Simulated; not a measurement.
Results of a calculation; reference values are marked as such.
Level of theory: scalar-relativistic Kohn-Sham, LDA (Slater exchange, VWN5 correlation), spin-unpolarised, spherical densities, finite nucleus; Fermi nuclear charge, rms radius of each element as measured or else 0.836 A^(1/3) + 0.57 fm (a radial shooting solver on a logarithmic mesh with Libxc functionals). Response by self-consistent Sternheimer equations with the Hartree and adiabatic LDA kernel, the relativistic mass of each level held fixed and spin-orbit coupling left out. For heavy and open-shell atoms this level of theory can miss by tens of per cent. Estimate the static dipole polarisabilities of No2+ ([Rn] 5f14) and Se ([Ar] 3d10 4s2 4p4) and the C6 coefficients of the three pairs.

Answer. alpha = 8.687 and 28.04 bohr^3; C6 = 61.88 (No2+-No2+), 106.5 (No2+-Se), 235.0 (Se-Se) hartree bohr^6.

Of two timed runs behind this, the shorter needed 0.47 s of wall time and the longer 0.95 s, on one thread (processor not recorded).
